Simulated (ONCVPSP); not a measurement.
**PBE ONCV dataset for tellurium (Te), scalar-relativistic all-electron reference.**

tellurium (Te), optimised norm-conserving Vanderbilt (ONCV), made with ONCVPSP 4.0.1 (PBE, scalar-relativistic). Core [Ar] 3d10, reference 4s2 4p6 4d10 5s2 5p4. Waves: 4s+5s: rc 1.05 bohr, ncon 5, nbas 8, qcut 13.1 1/bohr, 2 projectors; 4p+5p: rc 1.15 bohr, ncon 3, nbas 6, qcut 14.3 1/bohr, 2 projectors; 4d: rc 1.55 bohr, ncon 5, nbas 10, qcut 9.3 1/bohr, 2 projectors, debl 2.4 Ha. Local part: polynomial inside 0.70 bohr (lpopt 5, dvloc0 0 Ha). Core correction: Teter function fitted to the true core (icmod 2), fcfact 0.7.

All-electron outer shells of the reference configuration (PBE, scalar-relativistic, ld1.x):

```csv
shell,level (eV),outermost node (bohr),outermost maximum (bohr)
3p,-803.91,0.13,0.29
3d,-560.05,–,0.24
4s,-164.39,0.38,0.70
4p,-114.41,0.38,0.74
4d,-41.65,0.36,0.81
5s,-15.11,0.91,1.80
5p,-5.95,1.00,2.17
```

Task: Does the generator finish with these settings?

Result: No. ONCVPSP 4.0.1 stopped with "ERROR pspot: first pseudo wave function has node, program will stop": the optimised pseudo-wave of the first projector has a node, so the radial equation cannot be inverted for a potential. It happened in the s channel.

Cost: the ONCVPSP run behind this lasted 0.24 s of wall time on one thread (processor not recorded).
